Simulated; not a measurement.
Reactions of CH6BP, SMILES `CBP`.

Gas-phase electronic energies from the program, PBE0-D4/def2-TZVP geometries. CCSD(T)/CBS adds triple-zeta CCSD(T) − MP2 to the extrapolated MP2 energy (def2 sets, frozen cores). This one scheme is used for every species. Functionals use def2-TZVPP. For Ge, Se outer-core shells are correlated without core-valence functions, which leaves a few kJ/mol of doubt a bond. Scalar relativity is left out up to krypton. Each species was taken in one conformer, which may not be the lowest.

```
                                                      reaction  B2PLYP (eV)  CCSD(T)/CBS(def2) (eV)
           `CBP` + `C#CC(=C)[SiH3]` → `C#CBP` + `C=C(C)[SiH3]`        -0.19                   -0.20
`CBP` + `[CH3][Al]([OH])[SH]` → `PBS` + `[CH3][Al]([CH3])[OH]`         0.35                    0.37
            `CBP` + `C[N](C)[GeH3]` → `C[BH][GeH3]` + `CN(C)P`         0.54                    0.53
         `CBP` + `O[SiH](F)[SiH3]` → `O[SiH]([SiH3])P` + `CBF`         0.02                    0.02
          `CBP` + `[F][AlH][SeH]` → `C[BH][AlH][F]` + `P[SeH]`         1.78                    1.79
```

Largest T1 diagnostic: 0.017, for `C#CBP`.

Wall-clock times of runs on species here (5 to 13 atoms): PBE0-D4/def2-TZVPP single point (16 runs), 1.5 to 6.5 s each; PBE0-D4/def2-TZVP vibrational analysis (14 runs), 35 s to 5 min each. They ran on 2 to 4 threads of various AMD EPYC, Arm Neoverse and Intel Xeon processors (where recorded). Some hosts were shared with other jobs. The program was a development build.
